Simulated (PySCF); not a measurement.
Constitutional and geometric isomers with formula CH7B2N. Gas-phase values, no solvent. One relaxed conformer stands for each flexible species; it need not be the lowest. Strings in code marks are SMILES.

A: `BNBC` (B–N–B–C torsion 180°)
B: `BCNB`
C: `BCBN`
D: `BC(B)N`
E: `BBCN`
F: `CBBN` (C–B–B–N torsion 93°)

Task: Order them by HOMO–LUMO gap (lowest first) at the level PySCF with ωB97X-D3(BJ)/def2-TZVP // B3LYP-D3(BJ)/def2-TZVP.

Result: E (9.57 eV), D (9.81 eV), B (10.80 eV), F (11.09 eV), C (11.78 eV), A (12.74 eV)
